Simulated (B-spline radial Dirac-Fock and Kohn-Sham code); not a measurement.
## The Kβ1 (K-M3) line from Rn to Am

Level of theory: ΔSCF Dirac-Fock with Breit, self-energy and vacuum polarisation, finite nucleus, configuration average; a radial finite-basis atomic code. Free neutral atoms. Correlation and solid-state effects are left out.

| Z | element | energy (eV) | wavelength (Å) |
| --- | --- | --- | --- |
| 86 | Rn | 94854.8 | 0.13071 |
| 87 | Fr | 97460.7 | 0.12721 |
| 88 | Ra | 100117.2 | 0.12384 |
| 89 | Ac | 102829.1 | 0.12057 |
| 90 | Th | 105588.7 | 0.11742 |
| 91 | Pa | 108412.9 | 0.11436 |
| 92 | U | 111282.0 | 0.11141 |
| 93 | Np | 114221.8 | 0.10855 |
| 94 | Pu | 117207.7 | 0.10578 |
| 95 | Am | 120261.0 | 0.10310 |

Question: How well does Moseley's law, √E linear in Z, describe these energies?

Answer: A straight-line fit gives √(E/eV) = 4.3106·(Z − 14.59). The slope squared is 1.3657 Ry, against 0.8889 Ry for a hydrogen-like ion. The residuals, fit less computed, are Rn -102.7, Fr -36.2, Ra +16.8, Ac +51.5, Th +75.8, Pa +72.5, U +61.5, Np +17.0, Pu -36.3, Am -120.0 eV.
